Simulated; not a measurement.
Reactions of `BO`.

Program: an electronic-structure code. Geometries: PBE0-D4/def2-TZVP. ΔE: electronic, gas phase. CCSD(T)/CBS adds triple-zeta CCSD(T) − MP2 to the extrapolated MP2 energy (def2 sets, frozen cores). Small cases extrapolate CCSD(T) itself. DFT in def2-TZVPP. Open shells (•) are unrestricted, without spin–orbit coupling. Spin–orbit coupling would lower the free atoms: a little for B, Cl, F, O. Each species was taken in one conformer, which may not be the lowest.

```
                                             reaction  PBE-D4 (kcal/mol)  PBE0-D4 (kcal/mol)  CCSD/CBS(def2) (kcal/mol)  r2SCAN-D4 (kcal/mol)
                        `BO` + `BNC` → `BN(B)C` + H₂O               12.7                11.7                       10.1                  12.5
                      `BO` + `[CH3]`• → `B[O]`• + CH₄              -10.9                -6.4                       -1.6                  -7.3
                           `BO` + F• → `[BH]O`• + H–F              -36.4               -30.8                      -30.1                 -33.0
                                `BO` → B• + 3 H• + O•              440.4               432.5                      429.0                 436.8
                `BO` + `N=C(O)Cl` → `BOC(=N)Cl` + H₂O               11.8                11.4                        9.2                  12.0
                `BO` + `O[SiH2]F` → `BO[SiH2]F` + H₂O                3.7                 3.0                        1.5                   3.3
                                 `BO` → `[BH]O`• + H•              104.6               105.3                      109.6                 104.5
                          `BO` + `CCN` → `BNCC` + H₂O               -4.2                -4.1                       -3.9                  -3.4
                          `BO` + Cl• → `[BH]O`• + HCl               -1.7                 0.4                        3.8                  -1.6
`BO` + `F[SiH](Cl)C[SiH3]` → `BC[SiH](F)Cl` + silanol               12.9                12.1                       10.2                  11.1
```

(1) Give the CCSD(T)/CBS values in the same order. (An estimate is asked.)

Largest T1 diagnostic: 0.040, for `B[O]`•, so its coupled-cluster energy is less sure.

Extrapolated directly: `BO` + `[CH3]`• → `B[O]`• + CH₄; `BO` + F• → `[BH]O`• + H–F; `BO` → B• + 3 H• + O•; `BO` → `[BH]O`• + H•; `BO` + Cl• → `[BH]O`• + HCl.

Results:

(1) The calculation gave: 10.0, -2.1, -32.2, 434.5, 9.1, 1.7, 109.8, -4.3, 2.4, 10.7 kcal/mol.

Wall-clock times of runs on species here (2 to 12 atoms): PBE0-D4/def2-TZVPP single point (19 runs), 0.15 to 6 s each on 2 to 4 threads; PBE-D4/def2-TZVPP single point (19 runs), 0.2 to 5.5 s each on 2 to 4 threads; r2SCAN-D4/def2-TZVPP single point (19 runs), 0.45 to 11 s each on 2 to 4 threads; CCSD(T)/def2-TZVPP single point (19 runs), 0.25 s to 3.6 min each on 2 to 4 threads, plus one NVIDIA H100 GPU for one of the runs; PBE0-D4/def2-TZVP relaxation (19 runs), 0.65 to 73 s each on 2 to 4 threads; PBE0-D4/def2-TZVP vibrational analysis (18 runs), 0.8 s to 3.9 min each on 2 to 4 threads. They ran on various AMD EPYC and Arm Neoverse processors (where recorded). Some hosts and some GPUs were shared with other jobs. The program was a development build.
